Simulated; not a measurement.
Values are calculated unless marked as measured or tabulated.
Db+, configuration [Rn] 5f13 6d3 7s1 7p1 (not the ground configuration).

Code: a radial shooting solver on a logarithmic mesh with Libxc functionals. Model: Dirac Kohn-Sham, PBEsol, spin-unpolarised, spherical densities, point nucleus; open shells are shared between the two j in proportion to 2j + 1.

Energy parts (eV):
total: -1082535.52
kinetic: 1466275.38
electron-nucleus: -2924553.72
Hartree: 392299.07
exchange-correlation: -16556.24

Orbitals (lengths in bohr, moments of r in powers of bohr):
| orbital | occ. | eigenvalue (eV) | <1/r> | small-component weight |
|---|---|---|---|---|
| 1s1/2 | 2 | -161781.9 | 161.9 | 1.76e-01 |
| 2s1/2 | 2 | -31889.45 | 42.30 | 4.28e-02 |
| 2p1/2 | 2 | -30843.91 | 42.03 | 4.29e-02 |
| 2p3/2 | 4 | -23254.46 | 26.61 | 3.38e-02 |
| 3s1/2 | 2 | -8388.247 | 15.01 | 1.49e-02 |
| 3p1/2 | 2 | -7920.099 | 14.85 | 1.49e-02 |
| 3p3/2 | 4 | -6111.601 | 10.74 | 1.22e-02 |
| 3d3/2 | 4 | -5424.407 | 10.65 | 1.21e-02 |
| 3d5/2 | 6 | -5092.706 | 9.959 | 1.15e-02 |
| 4s1/2 | 2 | -2312.174 | 6.408 | 5.69e-03 |
| 4p1/2 | 2 | -2094.912 | 6.274 | 5.57e-03 |
| 4p3/2 | 4 | -1593.167 | 4.871 | 4.54e-03 |
| 4d3/2 | 4 | -1265.890 | 4.702 | 4.31e-03 |
| 4d5/2 | 6 | -1180.035 | 4.458 | 4.09e-03 |
| 4f5/2 | 6 | -748.9244 | 4.232 | 3.74e-03 |
| 4f7/2 | 8 | -724.4006 | 4.141 | 3.65e-03 |
| 5s1/2 | 2 | -567.7193 | 2.931 | 2.06e-03 |
| 5p1/2 | 2 | -475.8329 | 2.810 | 1.94e-03 |
| 5p3/2 | 4 | -339.6616 | 2.267 | 1.53e-03 |
| 5d3/2 | 4 | -209.0229 | 2.054 | 1.30e-03 |
| 5d5/2 | 6 | -189.1857 | 1.954 | 1.22e-03 |
| 5f5/2 | 5.57143 | -41.0402 | 1.509 | 7.69e-04 |
| 5f7/2 | 7.42857 | -37.5814 | 1.468 | 7.34e-04 |
| 6s1/2 | 2 | -98.6838 | 1.249 | 5.40e-04 |
| 6p1/2 | 2 | -69.2084 | 1.127 | 4.50e-04 |
| 6p3/2 | 4 | -45.2262 | 0.8948 | 3.07e-04 |
| 6d3/2 | 1.2 | -14.3752 | 0.6242 | 1.48e-04 |
| 6d5/2 | 1.8 | -12.7545 | 0.5820 | 1.29e-04 |
| 7s1/2 | 1 | -15.2011 | 0.4562 | 8.24e-05 |
| 7p1/2 | 0.333333 | -9.5627 | 0.3724 | 5.44e-05 |
| 7p3/2 | 0.666667 | -7.1688 | 0.3045 | 3.78e-05 |

The highest occupied level is 7p3/2 at -7.169 eV. Summed over all electrons, <r^2> = 80.15 bohr^2, which gives a Langevin (diamagnetic) susceptibility term of -63.5 x 10^-6 cm^3/mol. The density falls to 0.001 e/bohr^3 at r = 4.77 bohr.

The run behind this needed 0.24 s of wall time on one thread (processor not recorded).
